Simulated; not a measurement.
Harmonic frequencies (cm⁻¹) at PBE0-D4/def2-TZVP from the program: 18, 188, 199, 216, 278, 343, 435, 467, 649, 739, 919, 924, 987, 1038, 1137, 1181, 1239, 1301, 1384, 1394, 1407, 1422, 1481, 1490, 1501, 1507, 2978, 3045, 3047, 3111, 3113, 3132, 3132.

Each molecule was computed in one conformer, which needn't be the lowest.

Which molecule is it?
A. `FB(F)c1ccccc1`
B. `CC(C)B(F)F`
C. `CCB(Cl)Cl`
D. `CB[SiH3]`

B.

Wall times of runs on species here: PBE0-D4/def2-TZVP vibrational analysis (4 runs), 1.8 to 2.8 min each. They ran on 2 to 4 threads of various AMD EPYC and Arm Neoverse processors (where recorded), plus one NVIDIA H100 GPU for one of the runs. Some shared hosts and GPUs; development build.
